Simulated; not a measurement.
The numbers below are computed, except where a source is named.
Question: These are the eigenvalues of the occupied orbitals of an atom or ion with whole-number occupations (eV). Level of theory: Dirac Kohn-Sham, PBE, spin-unpolarised, spherical densities, finite nucleus; Fermi nuclear charge, rms radius of each element as measured or else 0.836 A^(1/3) + 0.57 fm (a radial shooting solver on a logarithmic mesh with Libxc functionals).

| orbital | eigenvalue |
|---|---|
| 1s1/2 | -142148.4 |
| 2s1/2 | -27437.30 |
| 2p1/2 | -26577.31 |
| 2p3/2 | -20731.21 |
| 3s1/2 | -7112.753 |
| 3p1/2 | -6709.717 |
| 3p3/2 | -5333.584 |
| 3d3/2 | -4698.071 |
| 3d5/2 | -4433.641 |
| 4s1/2 | -1904.022 |
| 4p1/2 | -1715.671 |
| 4p3/2 | -1342.105 |
| 4d3/2 | -1044.387 |
| 4d5/2 | -978.0559 |
| 4f5/2 | -585.7724 |
| 4f7/2 | -567.3492 |
| 5s1/2 | -445.4231 |
| 5p1/2 | -367.4230 |
| 5p3/2 | -270.6636 |
| 5d3/2 | -156.2940 |
| 5d5/2 | -141.9484 |
| 6s1/2 | -69.9664 |
| 6p1/2 | -46.4833 |
| 6p3/2 | -31.2009 |
| 5f5/2 | -16.9858 |
| 5f7/2 | -14.9283 |
| 7s1/2 | -10.3636 |
| 6d3/2 | -7.9456 |

Which element is it, and in what charge state? The configuration may be excited. Open shells, if any, fill j = l - 1/2 first.

Answer: Z = 100, fermium, charge +1: Fm+ in [Rn] 5f11 6d1 7s1. The list shows which subshells hold electrons but not how many an open one holds; the 1s level, -5223.9 hartree, gives Z - s = 102.2 by -(Z - s)^2/2, which with screening and relativity narrows Z to a few neighbours, and the depths of the outer levels then fix element, charge and occupations together.

Cost: the calculation behind this took 0.24 s of wall time on one thread (processor not recorded).
